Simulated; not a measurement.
BCl, SMILES `[B]Cl` (charge 0, multiplicity 3), an excited state: the ground state of BCl is a closed-shell singlet.

Cartesian coordinates (Å):
```xyz
2

B      0.8526     0.0000     0.0000
Cl    -0.8526     0.0000     0.0000
```
Charge 0, spin multiplicity 3.

### Question
Give the CASSCF energy and the corrected energy for frozen-core SC-NEVPT2@CASSCF(2e,2o)/cc-pVTZ // B3LYP-D3(BJ)/def2-TZVP run with an electronic-structure code.

### Answer

| Quantity | Value |
|---|---|
| CASSCF energy | -484.0998 Ha |
| corrected energy | -484.3295 Ha |
